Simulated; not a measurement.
Cf70+, 28 electrons, occupied as [Ar] 3d10. All-electron calculation, scalar-relativistic Kohn-Sham, r2SCAN, spin-polarised, spherical densities, finite nucleus; meta-GGA in the generalised Kohn-Sham scheme; Fermi nuclear charge, rms radius 5.84 fm (estimated from 0.836 A^(1/3) + 0.57 fm). Program: a radial shooting solver on a logarithmic mesh with Libxc functionals. Some entries of the table are withheld. Estimate them.

orbital,occ.,eigenvalue (eV),<r> (bohr),r(max) (bohr)
1s,2,(1),0.01239,0.007209
2s,2,-30728.68,0.05185,(2)
2p,6,-25816.32,0.04918,0.03798
3s,2,-11154.16,0.1317,0.1228
3p,6,-9783.385,0.1361,(3)
3d,10,-8761.282,0.1235,0.1033

Answer. 
(1) 1s eigenvalue (eV): -140436.3
(2) 2s r(max) (bohr): 0.04363
(3) 3p r(max) (bohr): 0.1266

The run behind this took 0.13 s on one thread (processor not recorded).
